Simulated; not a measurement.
Problem. Charge is removed step by step from the 4p down level of Kr2+, starting from [Ar] 3d10 4s2 4p(up 3, down 1). Code: a radial shooting solver on a logarithmic mesh with Libxc functionals. Model: scalar-relativistic Kohn-Sham, PBEsol, spin-polarised, spherical densities, point nucleus. At the starting occupation the eigenvalue is -29.827 eV. Estimate the energy to remove one whole electron from this level, the eigenvalue at the end, and how far E(n) bends from a straight line.

Solution. Delta-SCF 35.408 eV; final eigenvalue -41.043 eV; the deviation from the straight line is -1.403 eV at 0.5 electron removed, the largest on the grid computed. Slater's transition state (half an electron removed) gives 35.404 eV. Integrating minus the eigenvalue over the occupation (Janak's theorem) gives 35.415 eV. In this scalar-relativistic scheme the density is built from large components alone, so the theorem holds only approximately. The mean slope of the eigenvalue, de/dn, is 11.2 eV per electron. Ionisation energy of Kr2+ in the NIST Atomic Spectra Database: 35.84 eV (measured).

Cost: 5 timed runs behind this needed 0.17 to 0.18 s of wall time each (median 0.17 s), on one thread (processor not recorded).
